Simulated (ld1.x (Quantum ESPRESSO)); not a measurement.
PBE TM dataset for platinum, scalar-relativistic all-electron reference.

ld1.x (Quantum ESPRESSO) 7.5 was run on this input:

```
&input
   title='Pt', zed=78., rel=1, dft='PBE', iswitch=3,
   config='[Xe] 4f14 5d9 6s1 6p0',
   nld=3, rlderiv=4.40, eminld=-2.0, emaxld=5.0, deld=0.02
 /
 &inputp
   pseudotype=2, tm=.true., lloc=1,
   nlcc=.true., rcore=0.95,
   file_pseudopw='Pt.UPF', file_wfcaegen='ae.wfc', file_wfcncgen='nc.wfc', file_beta='beta', file_chi='chi'
 /
3
6S  1  0   1.00   0.00  1.90  1.90  0.0
5D  3  2   9.00   0.00  2.15  2.15  0.0
6P  2  1   0.00   0.00  4.05  4.05  0.0
 &test
   configts(1)='5d9 6s1 6p0'
 /
```

Command:

```bash
ld1.x < Pt.in > Pt.out
```

Resulting log (shortened: banner, matrices, multipoles, cross overlaps and the repeated all-electron block are left out):

```
Program LD1 v.7.5
     --------------------------- All-electron run ----------------------------

     Pt
     scalar relativistic calculation

     atomic number is 78.00
     dft =PBE   lsd =0 sic =0 latt =0  beta=0.20 tr2=1.0E-14
     Exchange-correlation= PBE
                           (   1   4   3   4   0   0   0)
     mesh =1277 r(mesh) =  98.81913 a.u. xmin = -7.00 dx = 0.01250
     1 Ry =  13.60569312 eV, c = 137.03599908

     n l     nl                  e(Ry)          e(Ha)          e(eV)
     1 0     1S 1( 2.00)     -5765.1789     -2882.5894    -78439.2542
     2 0     2S 1( 2.00)     -1012.7710      -506.3855    -13779.4512
     2 1     2P 1( 6.00)      -877.5779      -438.7889    -11940.0552
     3 0     3S 1( 2.00)      -237.8928      -118.9464     -3236.6959
     3 1     3P 1( 6.00)      -198.5305       -99.2653     -2701.1453
     4 0     4S 1( 2.00)       -51.1201       -25.5601      -695.5248
     4 1     4P 1( 6.00)       -38.2145       -19.1072      -519.9347
     3 2     3D 1(10.00)      -155.8883       -77.9441     -2120.9682
     5 0     5S 1( 2.00)        -7.4835        -3.7418      -101.8186
     5 1     5P 1( 6.00)        -4.1173        -2.0586       -56.0182
     4 2     4D 1(10.00)       -22.5518       -11.2759      -306.8335
     4 3     4F 1(14.00)        -5.1506        -2.5753       -70.0775
     5 2     5D 1( 9.00)        -0.4514        -0.2257        -6.1410
     6 0     6S 1( 1.00)        -0.4159        -0.2080        -5.6590
     6 1     6P 1( 0.00)        -0.0618        -0.0309        -0.8404

     final scf error:  8.4E-15 reached in  33 iterations

     Etot =  -36827.040744 Ry,  -18413.520372 Ha, -501057.414987 eV

     Ekin =   41083.472486 Ry,   20541.736243 Ha,  558969.119073 eV
     Encl =  -91527.342179 Ry,  -45763.671089 Ha,-1245292.930048 eV
     Eh   =   14325.193858 Ry,    7162.596929 Ha,  194904.191556 eV
     Exc  =    -708.364909 Ry,    -354.182454 Ha,   -9637.795568 eV

     normalization and overlap integrals

     s(1S/1S) =  1.000000  <r> =   0.0171  <r2> =    0.0004  r(max) =   0.0106
     s(2S/2S) =  1.000000  <r> =   0.0723  <r2> =    0.0062  r(max) =   0.0612
     s(2P/2P) =  1.000000  <r> =   0.0652  <r2> =    0.0052  r(max) =   0.0507
     s(3S/3S) =  1.000000  <r> =   0.1871  <r2> =    0.0400  r(max) =   0.1726
     s(3P/3P) =  1.000000  <r> =   0.1882  <r2> =    0.0411  r(max) =   0.1726
     s(4S/4S) =  1.000000  <r> =   0.4150  <r2> =    0.1944  r(max) =   0.3890
     s(4P/4P) =  1.000000  <r> =   0.4419  <r2> =    0.2219  r(max) =   0.4089
     s(3D/3D) =  1.000000  <r> =   0.1704  <r2> =    0.0340  r(max) =   0.1396
     s(5S/5S) =  1.000000  <r> =   0.9525  <r2> =    1.0184  r(max) =   0.8657
     s(5P/5P) =  1.000000  <r> =   1.1047  <r2> =    1.3824  r(max) =   0.9810
     s(4D/4D) =  1.000000  <r> =   0.4682  <r2> =    0.2534  r(max) =   0.4193
     s(4F/4F) =  1.000000  <r> =   0.5162  <r2> =    0.3247  r(max) =   0.3842
     s(5D/5D) =  1.000000  <r> =   1.6991  <r2> =    3.5189  r(max) =   1.2596
     s(6S/6S) =  1.000000  <r> =   2.9330  <r2> =    9.9362  r(max) =   2.3828
     s(6P/6P) =  1.000000  <r> =   5.0579  <r2> =   31.0052  r(max) =   3.6906

     ------------------------ End of All-electron run ------------------------

     --------------------- Generating NC pseudopotential ---------------------

      Generating local pot.: lloc=1, matching radius rcloc =   4.0500

      Computing core charge for nlcc:

       r > 0.96 : true rho core
       r < 0.96 : rho core = a sin(br)/r    a=  25.00  b=   2.55

      Integrated core pseudo-charge :  15.33

      Wfc   6S  rcut= 1.903  Using Troullier-Martins method

      Wfc   5D  rcut= 2.156  Using Troullier-Martins method

     ------------------- End of pseudopotential generation -------------------

     Computing logarithmic derivative in   4.42407
     Computing logarithmic derivative in   4.42407
     Computing the partial wave expansion
     R is outside the sphere for l=    0 j= 0.00
       no projector for channel:   1
     R is outside the sphere for l=    2 j= 0.00

     ---------------------- Testing the pseudopotential ----------------------

     Pt
     scalar relativistic calculation

     atomic number is 78.00   valence charge is 10.00
     dft =PBE   lsd =0 sic =0 latt =0  beta=0.20 tr2=1.0E-14
     mesh =1277 r(mesh) =  98.81913 xmin = -7.00 dx = 0.01250

     n l     nl             e AE (Ry)        e PS (Ry)    De AE-PS (Ry)
     3 2     5D   1( 9.00)       -0.45135       -0.45135       -0.00000
     1 0     6S   1( 1.00)       -0.41593       -0.41593       -0.00000
     2 1     6P   1( 0.00)       -0.06177       -0.06177        0.00001

     eps = 7.5E-15  iter =  7

     Etot =  -36827.040744 Ry,  -18413.520372 Ha, -501057.414987 eV
     Etotps =   -82.693346 Ry,     -41.346673 Ha,   -1125.100282 eV

     Ekin =      40.472316 Ry,      20.236158 Ha,     550.653913 eV
     Encl =     -92.043222 Ry,     -46.021611 Ha,   -1252.311836 eV
     Ehrt =      50.337068 Ry,      25.168534 Ha,     684.870699 eV
     Ecxc =     -42.301043 Ry,     -21.150521 Ha,    -575.535008 eV
     (Ecc =     -29.353325 Ry,     -14.676663 Ha,    -399.372334 eV)
     Epseu=     -39.158464 Ry,     -19.579232 Ha,    -532.778050 eV

     ---------------------- End of pseudopotential test ----------------------
```

Generation and configuration tests took about 2 s on one core of a shared server CPU.
